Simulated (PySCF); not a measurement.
**What went wrong, or what changed?**

The sound run of ThO2(H2O)4 (singlet; a saddle point, relaxed within its symmetry) uses PySCF 2.14.0, RKS B3LYP, Th Stuttgart RSC 1997 with ECP60, O def2-SVP, H def2-SVP; non-relativistic Hamiltonian with scalar-relativistic core potentials where named; density fitting; no spin-orbit coupling, grid (50, 194), threshold 1e-8 and 55 cycles at the relaxed geometry. This run, with dm0 from free metal ions and neutral atoms, differs:

```python
mol = gto.M(atom='''
Th     0.00000     0.00000    -0.00000
O      0.00000    -0.00000     1.98084
O     -0.00000     0.00000    -1.98084
O      2.66379     0.03472    -0.00000
H      3.15874    -0.24456     0.78279
H      3.15874    -0.24456    -0.78279
O     -0.03472     2.66379     0.00000
H      0.24456     3.15874     0.78279
H      0.24456     3.15874    -0.78279
O     -2.66379    -0.03472     0.00000
H     -3.15874     0.24456     0.78279
H     -3.15874     0.24456    -0.78279
O      0.03472    -2.66379    -0.00000
H     -0.24456    -3.15874     0.78279
H     -0.24456    -3.15874    -0.78279''',
    basis={'Th': 'Stuttgart RSC 1997', 'O': 'def2-SVP', 'H': 'def2-SVP'},
    ecp={'Th': 'Stuttgart RSC 1997'},
    charge=0, spin=0)
mf = dft.RKS(mol, xc='B3LYP')
mf.grids.atom_grid = (15, 26)  # f atoms: unpruned
mf = mf.density_fit()  # fitting sets: Th AutoAux, O def2-universal-JKFIT, H def2-universal-JKFIT
mf.conv_tol = 1e-08; mf.max_cycle = 55
mf.kernel(dm0)
mf.nuc_grad_method().kernel()
```

Problem. What was changed, and how did it end?

Solution. The integration grid was changed. It converged in 11 cycles, 3.956 eV from the sound run, largest force component 4.45 eV/Å. These settings are unsound on purpose: the numbers aren't the compound's.
```
init E= -872.166373874413
cycle= 1 E= -863.288139010524  delta_E= 8.88  |g|= 1.05  |ddm|= 7.14
cycle= 2 E= -858.154578939768  delta_E= 5.13  |g|= 3.75  |ddm|= 7.21
cycle= 3 E= -863.547378453231  delta_E= -5.39  |g|= 0.451  |ddm|=  6.9
cycle= 4 E= -863.572880642777  delta_E= -0.0255  |g|= 0.34  |ddm|= 0.845
cycle= 5 E= -863.592720439731  delta_E= -0.0198  |g|= 0.124  |ddm|= 0.473
...
cycle= 9 E= -863.595420561856  delta_E= -2.2e-06  |g|= 0.000438  |ddm|= 0.00707
cycle= 10 E= -863.595420602981  delta_E= -4.11e-08  |g|= 4.25e-05  |ddm|= 0.000595
cycle= 11 E= -863.595420603399  delta_E= -4.17e-10  |g|= 2.58e-06  |ddm|= 8.1e-05
Extra cycle  E= -863.595420603398  delta_E= 9.09e-13  |g|= 3.65e-06  |ddm|= 9.93e-06
converged SCF energy = -863.595420603398
```

Run from Python with OMP_NUM_THREADS=4; the lines above give its settings. Where DIIS fails, smearing, a level shift and second-order steps follow.
It took 9.9 s on 4 threads of Arm Neoverse V2 (shared host).
